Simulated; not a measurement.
`P[NH][ZnH]` + `N=C=O` → `O=C=NP` + `[NH2][ZnH]` at 298.15 K and 1 bar (ligand exchange at a P–N bond).

Gas-phase electronic energies from the program, PBE0-D4/def2-TZVP geometries. CCSD(T)/CBS is the MP2 limit (def2-TZVPP, def2-QZVPP) plus CCSD(T) − MP2 in def2-TZVPP, frozen cores. This one scheme is used for every species. Scalar relativity is left out up to krypton. Each species was taken in one conformer, which may not be the lowest.

```tsv
species	CCSD(T)/CBS energy (Eh)	H − E (kJ/mol)	S (J/(mol·K))
`P[NH][ZnH]`	-2176.41496	121.6	313.0
`N=C=O`	-168.51995	67.5	238.3
`O=C=NP`	-510.05485	97.4	299.6
`[NH2][ZnH]`	-1834.88092	93.2	261.0
```

H − E and S are ideal-gas, rigid-rotor, harmonic terms from PBE0-D4/def2-TZVP, for one conformer and one mirror image of each species. 1 Eh = 2625.50 kJ/mol, R = 8.31446 J/(mol·K).

Q: By hand: ΔE, ΔH, ΔS and ΔG.

A: ΔE = (-510.05485) + (-1834.88092) − (-2176.41496) − (-168.51995) = -0.00086 Eh = -2.3 kJ/mol. Δ(H − E) = 97.4 + 93.2 − 121.6 − 67.5 = 1.5, so ΔH = -0.8 kJ/mol. ΔS = 299.6 + 261.0 − 313.0 − 238.3 = 9.3 J/(mol·K). ΔG = -0.8 − 298.15 × (9.3)/1000 = -3.6 kJ/mol.

Q: By hand: the equilibrium constant, and the temperature at which ΔG would vanish if ΔH and ΔS stayed fixed.

A: log₁₀ K = −ΔG/(RT ln 10) = 0.6. ΔH and −TΔS have one sign here, so there is no such temperature. One of them is within its doubt of zero, so this could turn.

TΔS isn't small against ΔH here. The sign of ΔG lies within the doubt. A doubt of 5 kJ/mol in ΔE shifts log₁₀ K by 0.9 here. Other conformers and mirror images would add mixing entropy, several J/(mol·K) or more a flexible species. These are equilibria of isolated gas molecules and say nothing of rates. Largest T1 diagnostic: 0.018 (customary marks: 0.02 for closed shells, 0.045 for open ones).

Wall times of runs on species here (4 to 7 atoms): PBE0-D4/def2-TZVPP single point (4 runs), 1.1 to 3.5 s each; MP2/def2-QZVPP single point, 9.5 s; CCSD(T)/def2-TZVPP single point (2 runs), 3.2 to 27 s each; PBE0-D4/def2-TZVP relaxation (4 runs), 9 to 23 s each; CCSD(T)/def2-QZVPP single point, 28 s; PBE0-D4/def2-TZVP vibrational analysis (4 runs), 16 to 95 s each. They ran on 2 threads of Arm Neoverse V1 (where recorded). Some hosts were shared, and the program was a development build.
